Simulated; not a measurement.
A nudged elastic band was laid between two geometries of BGaH₄O (7 atoms, charge 0, multiplicity 1).

All numbers below come from an electronic-structure code, RKS B3LYP-D4/def2-SVP.

```json
{
 "movable images": "5",
 "climbing image": "yes",
 "spring": "5.0 eV/Å²",
 "optimiser": "quadratic models (default)",
 "start path": "through a guess of the saddle point",
 "force threshold": "0.05 eV/Å",
 "iteration limit": "60",
 "end points": "relaxed"
}
```

First end point:

```xyz
7
Properties=species:S:1:pos:R:3
B -1.398 0.019 0.029
Ga 0.629 0.006 0.538
O 1.930 -0.083 -0.709
H -2.042 -1.001 -0.048
H -1.996 1.047 -0.185
H 1.296 0.069 1.960
H 1.641 -0.125 -1.629
```

Last end point:

```xyz
7
Properties=species:S:1:pos:R:3
B -1.128 0.060 0.799
Ga 0.668 0.110 -0.290
O 2.173 0.099 -1.241
H -1.559 -0.981 0.332
H -1.664 1.085 0.427
H -0.732 0.017 1.947
H 2.303 -0.459 -2.020
```

**Question.** Which bonds break or form, and what moves?

**Answer.** Bonds broken: Ga2–H6. Bonds formed: B1–H6.

**Question.** What energy profile does the band end with?

**Answer.** The run converged. The highest image is number 3 of 0 to 6, 0.46 eV above the first end and 1.41 eV above the last; the last end lies 0.94 eV below the first. A vibrational analysis at the climbing image gives one clearly imaginary mode, 403i cm⁻¹: a first-order saddle point. The orbitals stay closed-shell, which can raise the energy where a bond breaks towards radicals; this wasn't checked here.

```csv
image,path coordinate (Å),energy (eV),Ga2–H6 (Å),B1–H6 (Å)
0,0.00,0.00,1.57,3.32
1,0.59,0.07,1.58,3.07
2,1.18,0.28,1.60,2.69
3,1.77,0.46,1.67,2.17
4,2.44,-0.48,1.95,1.41
5,3.12,-0.93,2.47,1.22
6,3.80,-0.94,2.64,1.21
```

**Question.** What is the geometry of the highest image?

**Answer.** 
```xyz
7
Properties=species:S:1:pos:R:3:forces:R:3
B -1.410 0.035 0.211 0.00 -0.02 -0.01
Ga 0.523 -0.025 -0.180 -0.02 0.01 0.01
O 2.180 -0.100 -0.814 -0.01 -0.01 0.00
H -1.917 -0.993 0.579 0.01 0.01 0.00
H -1.891 1.111 0.456 0.02 0.00 0.00
H 0.350 0.080 1.479 0.00 0.00 0.01
H 2.226 -0.176 -1.777 0.01 0.01 0.00
```

**Question.** What are the harmonic wavenumbers there?

**Answer.** 403i, 135, 304, 402, 546, 593, 666, 741, 814, 839, 1091, 1622, 2576, 2698, 3838 cm⁻¹.

The band took 14 iterations and roughly 3 core-minutes.

Time of the run: 3.1 min on 1 thread of Arm Neoverse V2, on a shared host, peak memory 0.25 GiB.
